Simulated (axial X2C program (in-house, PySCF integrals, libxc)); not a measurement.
# Curves of BrHsBr from open-shell CI on d6 s0 p(π)0

Computed with an in-house all-electron X2C program for linear molecules (integrals from PySCF): two-component X2C with atomic mean-field Coulomb and Gaunt terms, basis Br dyall-v3z, Hs dyall-v3z (cores contracted in-house). Orbitals come from Hartree–Fock averaged over the configuration Hs d6 s0 p(π)0; CI then distributes these electrons over the d, s, p(π) shells of Hs.

Scan along the symmetric stretch (R is each bond); masses Br 78.918 u, Hs 270 u (mass number), Br 78.918 u. Energies in cm⁻¹ from the lowest point; levels are followed by energy order within each Ω. Lowest level at 2.473 Å: 100% d6.

| R (Å) | (1)Ω=0 | (1)Ω=1 | (1)Ω=2 | (1)Ω=3 | (1)Ω=4 |
| --- | --- | --- | --- | --- | --- |
| 2.300 | 4185 | 6572 | 7228 | 10056 | 13442 |
| 2.386 | 765 | 3152 | 4230 | 6853 | 10089 |
| 2.473 | 0 | 2378 | 3719 | 6042 | 9228 |
| 2.572 | 1385 | 3746 | 5253 | 7120 | 10399 |
| 2.671 | 4430 | 6761 | 8349 | 9941 | 13290 |
| 2.782 | 9041 | 11341 | 12937 | 14229 | 17731 |
| 2.918 | 15624 | 17886 | 19417 | 20401 | 24148 |

Question: Fit the curves (1)Ω=0, (1)Ω=1, (1)Ω=2 near their minima.

Answer: From the open-shell CI curves, Te from the lowest:

| level | Te (cm⁻¹) | Re (Å) | ωe (cm⁻¹) |
| --- | --- | --- | --- |
| (1)Ω=0 | 0 | 2.460 | 236.6 |
| (1)Ω=1 | 2381 | 2.460 | 235.7 |
| (1)Ω=2 | 3678 | 2.451 | 233.6 |

Without dynamic correlation distances can be off by several hundredths of an Å (long for ionic bonds, short for multiple bonds) and the wavenumbers are rough.

The 5 lowest curves are shown; the next is (2)Ω=0, from 10028 cm⁻¹.

There is no dynamic correlation: spin–orbit spacings and, for f shells, spacings inside one term are the most reliable numbers, splittings between terms come out too wide, and energies between configurations are not reliable, so the lowest level need not be the ground state of the molecule. For d shells the ligand-field splittings (σ, π, δ) and their order can be off by a thousand cm⁻¹ or more. At most 4 roots were kept for each Ω > 0 (twice that for Ω = 0) within 3.2 eV of the lowest, so higher up levels can be missing between those listed; levels with Ω > 0 are doubly degenerate and listed once, Ω = 0 levels singly. Some active spinors are only partly of the character that their shell is named for, so the shell names and counts are nominal. States that fill the shells left empty in the average are placed too high. The molecule was held linear; bending was not examined.

Time and hardware: 9 timed runs behind this (inputs of 3 atoms) took 8.2 s to 2.7 min of wall time each (median 14 s), on one thread of Arm Neoverse V1. The hosts were shared with other jobs.
